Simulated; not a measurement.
Cf14+, configuration [Hg] 5f3 6p1.

Calculated with a radial shooting solver on a logarithmic mesh with Libxc functionals: non-relativistic Kohn-Sham, PBE, spin-unpolarised, spherical densities, point nucleus; relativity is left out, which matters for an element this heavy.

Energy parts (eV):
part                       energy
total                  -809961.09
kinetic                 809822.41
electron-nucleus      -1899613.57
Hartree                 292687.47
exchange-correlation    -12857.40

Orbitals (lengths in bohr, moments of r in powers of bohr; r(max) is where P^2 peaks):
orbital  occ.  eigenvalue (eV)   r(max)
1s          2        -114811.7  0.01024
2s          2        -20388.04  0.05532
2p          6        -19776.45  0.04278
3s          2        -5440.719   0.1489
3p          6        -5137.551   0.1393
3d         10        -4571.092   0.1083
4s          2        -1608.465   0.3219
4p          6        -1465.261   0.3180
4d         10        -1197.461   0.3045
4f         14        -824.2787   0.2548
5s          2        -545.6638   0.6464
5p          6        -486.7598   0.6612
5d         10        -381.4042   0.6950
5f          3        -251.3927   0.7725
6s          2        -245.4981    1.246
6p          1        -222.7075    1.306

The highest occupied level is 6p at -222.71 eV. The electron density at the nucleus is 6.81e+05 e/bohr^3. For comparison, the ionisation energy in NIST's Atomic Spectra Database is 265 eV (theoretical). In exact Kohn-Sham theory the highest level is minus the ionisation energy, but local and semilocal functionals leave it too shallow, through self-interaction and a potential that decays too fast; potentials with the right tail come closer.

Beside tabulated values, note that spin-unpolarised runs miss the spin-polarisation part of the exchange energy of open shells.

The calculation behind this needed 0.14 s of wall time on one thread (processor not recorded).
